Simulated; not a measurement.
A set of 12 reactions (substitution), with CCSD(T)/CBS values in kJ/mol:

```json
{"reaction": "`CCSc1ccccc1` + NH₃ → `CCN` + `Sc1ccccc1`", "ΔE": "38.5"}
{"reaction": "`C=CC(=O)OCC` + `C#CCO` → `C#CCOC(=O)C=C` + `CCO`", "ΔE": "9.0"}
{"reaction": "`O=C[TeH]` + `OC[SiH2]Cl` → `O=COC[SiH2]Cl` + H₂Te", "ΔE": "-47.2"}
{"reaction": "`O=[CH][Al]1[NH][CH]1[SiH3]` + `CNC=N` → `CN(C=N)C=O` + `[SiH3][CH]1[NH][AlH]1`", "ΔE": "-75.4"}
{"reaction": "`BC=S` + `C[SiH](O)Cl` → `C[SiH](Cl)OC=S` + BH₃", "ΔE": "66.6"}
{"reaction": "`CC1=CC(C(F)(F)F)=[O+][Ti-]([OH])([F])([F])[O]1` + `[OH][Ti]([Cl])([Cl])[Cl]` → `CC1=CC(C(F)(F)F)=[O+][Ti-]([Cl])([Cl])([Cl])[O]1` + `[OH][Ti]([OH])([F])[F]`", "ΔE": "18.0"}
{"reaction": "`N#COCN` + `N=CO` → `N=COCN` + `N#CO`", "ΔE": "43.3"}
{"reaction": "`OCCCF` + `C1N[SiH2]O1` → `OCN1CO[SiH2]1` + `CCF`", "ΔE": "-0.2"}
{"reaction": "`C=COCC` + `C=C=CO` → `C=C=COC` + `C=COC`", "ΔE": "51.3"}
{"reaction": "`[NH2][Zn][CH2]C=O` + H–F → `[NH2][Zn][CH2]F` + `C=O`", "ΔE": "130.2"}
{"reaction": "`C[SiH](N)N` + `O[SiH](F)S` → `CO[SiH](F)S` + `N[SiH2]N`", "ΔE": "107.2"}
{"reaction": "`CC#CC` + `C=N` → `C=NC#CC` + CH₄", "ΔE": "19.7"}
```

Calculated with an electronic-structure code (gas phase, PBE0-D4/def2-TZVP geometries, no zero-point term in ΔE). CBS: MP2 limit from def2 TZ/QZ plus the TZ coupled-cluster correction, frozen cores. This one scheme is used for every species. Functionals use def2-TZVPP. B3LYP here is the variant with VWN-RPA as its local correlation; programs differ in this. def2 core potentials past Kr. For Te, Ti outer-core shells are correlated without core-valence functions, which leaves a few kJ/mol of doubt a bond. Scalar relativity is left out up to krypton. Each species was taken in one conformer, which may not be the lowest. Close contacts that the SMILES don't draw, and that count in the energies: S···B 2.17 Å in `BC=S`.

**Question.** Give the mean, mean absolute and largest difference (level minus CCSD(T)/CBS, kJ/mol) for: r2SCAN-D4, PBE0-D4, B3LYP-D4, ωB97X-V, ωB97M-V, B2PLYP, PBE, r2SCAN, PBE0, B3LYP, HF/def2-TZVPP, SCS-MP2/def2-QZVPP, MP2/CBS(def2), CCSD/CBS(def2). (Estimate.)

**Answer.** The calculation gave: 
```
             level  mean  mean absolute  largest
         r2SCAN-D4  -2.8            4.5    -19.5
           PBE0-D4  -2.6            3.5    -13.1
          B3LYP-D4  -5.7            6.6    -15.3
           ωB97X-V  -5.6            6.6    -14.6
           ωB97M-V  -2.9            3.6    -10.7
            B2PLYP  -3.9            4.8     -9.7
               PBE  -2.2            7.0    -21.4
            r2SCAN  -2.6            4.8    -19.2
              PBE0  -2.3            4.0    -12.3
             B3LYP  -5.3            7.6    -19.7
     HF/def2-TZVPP  -9.7           13.8    -39.2
SCS-MP2/def2-QZVPP  -1.4            2.0     -8.5
     MP2/CBS(def2)   2.3            4.3     14.1
    CCSD/CBS(def2)  -0.4            2.3     -4.5
```

The largest T1 diagnostic in the set is 0.024, for `[OH][Ti]([Cl])([Cl])[Cl]` (customary mark 0.02).

CCSD(T)/CBS is a level of theory with its own doubt, and the functionals carry their triple-zeta basis error, so these figures describe this set and don't rank the functionals.

Wall-clock times of runs on species here (2 to 19 atoms): PBE0-D4/def2-TZVPP single point (48 runs), 0.15 to 11 s each on 2 to 11 threads, plus one NVIDIA H100 GPU for 7 of the runs; r2SCAN-D4/def2-TZVPP single point (48 runs), 0.5 to 13 s each on 2 to 11 threads, plus one NVIDIA H100 GPU for 7 of the runs; wB97X-V/def2-TZVPP single point (48 runs), 0.4 to 17 s each on 2 to 11 threads, plus one NVIDIA H100 GPU for 7 of the runs; wB97M-V/def2-TZVPP single point (48 runs), 0.55 to 21 s each on 2 to 11 threads, plus one NVIDIA H100 GPU for 7 of the runs; PBE0-D4/def2-TZVP relaxation (48 runs), 0.76 s to 2.4 min each on 2 to 11 threads, plus one NVIDIA H100 GPU for 8 of the runs; PBE0-D4/def2-TZVP vibrational analysis (35 runs), 1.2 s to 6.1 min each on 2 to 4 threads, plus one NVIDIA H100 GPU for 2 of the runs. They ran on various AMD EPYC, Arm Neoverse and Intel Xeon processors (where recorded). Some hosts and some GPUs were shared, and the program was a development build.
